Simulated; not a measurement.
Problem. All-electron atom: the lawrencium ion Lr56+ in [Kr] 4d10 4f1 (the NIST ground configuration). All-electron calculation, Dirac Kohn-Sham, LDA (Slater exchange, Perdew-Wang correlation), spin-unpolarised, spherical densities, point nucleus; open shells fill j = l - 1/2 first. Program: a radial shooting solver on a logarithmic mesh with Libxc functionals.

Spin-orbit splittings of the eigenvalues, e(l+1/2) - e(l-1/2), with zeta = 2 splitting/(2l+1) and mean radii in bohr:

shell  occ.  splitting (eV)  zeta (eV)  <r> j=l-1/2  <r> j=l+1/2
2p        6            6841       4560      0.03731      0.04918
3p        6            1649       1099       0.1142       0.1347
3d       10           309.5      123.8       0.1153       0.1211
4p        6           527.8      351.9       0.2468       0.2789
4d       10           98.92      39.57       0.2665       0.2749
4f        1               ?          ?       0.2474       0.2511
5p        0           220.3      146.9       0.4409       0.4832

Estimate the 4f splitting.

Solution. 31.41 eV (zeta = 8.974 eV).

Cost: the run behind this needed 0.17 s on one thread (processor not recorded).
